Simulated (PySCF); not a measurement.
Choosing a molecule for a target property.

Each SMILES stands for a single optimised conformer of the isolated species, non-relativistic unless stated. Electronic properties by PySCF.

Dipoles, sizes and rotational constants follow the conformer. The torsions of the flexible species, by atom-mapped SMILES:
- `[H]/[N:4]=[CH:3]/[C:2]([CH3:1])=[CH:5]\[SiH2:6][SiH3:7]`: C1–C2–C3–N4 180°, C2–C5–Si6–Si7 -179°
- `[SiH3:1][N:2]([SiH3:3])[C@:4]12[CH2:5][C@H:6]1[CH2:7]2`: Si1–N2–C4–C5 128°
- `[CH3:1][C:2]#[C:3][Si@@H:4]([Cl:5])[S:6][CH3:7]`: C3–Si4–S6–C7 56°
- `[SiH3:1][CH2:2][CH2:3][C:4]([Cl:5])=[C:6]=[S:7]`: Si1–C2–C3–C4 179°, C2–C3–C4–Cl5 -69°
- `[NH2:1][SiH2:2][Si@@H:3]([SiH3:4])[SiH2:5][SiH3:6]`: N1–Si2–Si3–Si4 -66°, Si2–Si3–Si5–Si6 77°, H–N1–Si2–Si3 171°, H–N1–Si2–Si3 -53°

**Question.** Wanted: lowest singlet excitation below 5 eV (TDDFT CAM-B3LYP/def2-SVPD) and dipole moment below 2 D (CAM-B3LYP/def2-SVPD), at GFN2-xTB geometries. Which candidate meets both?
A. `[H]/N=C/C(C)=C\[SiH2][SiH3]`
B. `CC#C[Si@@H](Cl)SC`
C. `[SiH3]N([SiH3])[C@]12C[C@H]1C2`
D. `[SiH3]CCC(Cl)=C=S`

**Answer.** D. Computed values:
```csv
species,lowest singlet excitation,dipole moment
[SiH3]CCC(Cl)=C=S,1.87 eV,1.30 D
[H]/N=C/C(C)=C\[SiH2][SiH3],4.15 eV,4.17 D
CC#C[Si@@H](Cl)SC,5.33 eV,3.64 D
[SiH3]N([SiH3])[C@]12C[C@H]1C2,5.83 eV,0.35 D
```

**Question.** Wanted: electronic spatial extent ⟨r²⟩ about the centre of nuclear charge above 1900 bohr² (CAM-B3LYP/def2-SVPD) and HOMO–LUMO gap above 8 eV (CAM-B3LYP/def2-SVPD), at GFN2-xTB geometries. Which candidate meets both?
A. `CC#C[Si@@H](Cl)SC`
B. `[SiH3]N([SiH3])[C@]12C[C@H]1C2`
C. `N[SiH2][Si@@H]([SiH3])[SiH2][SiH3]`
D. `ClC(=C=S)CC[SiH3]`
E. `[H]/N=C/C(C)=C\[SiH2][SiH3]`

**Answer.** C. Computed values:
```csv
species,electronic spatial extent ⟨r²⟩ about the centre of nuclear charge,HOMO–LUMO gap
[SiH3]N([SiH3])[C@]12C[C@H]1C2,1190 bohr²,8.77 eV
[H]/N=C/C(C)=C\[SiH2][SiH3],1609 bohr²,7.63 eV
CC#C[Si@@H](Cl)SC,1737 bohr²,8.65 eV
ClC(=C=S)CC[SiH3],2059 bohr²,5.94 eV
N[SiH2][Si@@H]([SiH3])[SiH2][SiH3],2407 bohr²,8.88 eV
```

Timing: 5 timed runs behind this (TDDFT CAM-B3LYP/def2-SVPD; inputs of 14 to 19 atoms) needed 42 s to 1.8 min of wall time each (median 81 s), on one thread of various AMD EPYC and Arm Neoverse processors. The hosts were shared with other jobs.
